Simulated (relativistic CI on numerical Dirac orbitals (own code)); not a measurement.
Inner-shell lines of Tm XXXIV

Computed by Dirac-Coulomb-Breit CI, orbitals from a KLI potential per configuration, model QED (radiative potential, 1s self-energy scaled to tabulated hydrogen-like ionisation energies), valence Slater integrals scaled by 0.9 (own radial code, finite nucleus).

Configurations in the expansion (outside the closed core [Ar] 4s2 4p6): 3d¹⁰, 3d⁹4f, 3d⁹5p, 3d⁹5f. Levels of other configurations are missing.

The table holds the strongest lines. The upper levels have an inner-shell vacancy. Auger decay, open to those above the ionisation limit, is not computed, and radiative decays to configurations outside the model are missing too. Absolute energies can be off by a few tenths of a per cent, and at this charge the scaling can make term splittings too narrow, so close lines can change order. LS names give the leading component, which can be well under half, for lower levels too. Brackets number the levels in order of energy.

```csv
E (eV),Upper,Lower,A (s⁻¹),gA (s⁻¹)
1634.63,3d⁹4f ³P°1 [3],3d¹⁰ ¹S0 [1],2.06e+11,6.19e+11
1653.58,3d⁹4f ³D°1 [13],3d¹⁰ ¹S0 [1],6.96e+13,2.09e+14
1700.75,3d⁹4f ¹P°1 [21],3d¹⁰ ¹S0 [1],2.05e+14,6.15e+14
1937.87,3d⁹5p ¹P°1 [26],3d¹⁰ ¹S0 [1],1.52e+12,4.55e+12
1957.43,3d⁹5p ³D°1 [29],3d¹⁰ ¹S0 [1],1.37e+12,4.12e+12
1983.16,3d⁹5p ³P°1 [31],3d¹⁰ ¹S0 [1],1.80e+11,5.40e+11
2077.29,3d⁹5f ³P°1 [35],3d¹⁰ ¹S0 [1],8.35e+10,2.51e+11
2086.74,3d⁹5f ¹P°1 [45],3d¹⁰ ¹S0 [1],5.89e+13,1.77e+14
2130.26,3d⁹5f ¹P°1 [53],3d¹⁰ ¹S0 [1],7.47e+13,2.24e+14
```

Time and hardware: the run behind this needed 0.37 s (wall time) on one thread (processor not recorded).
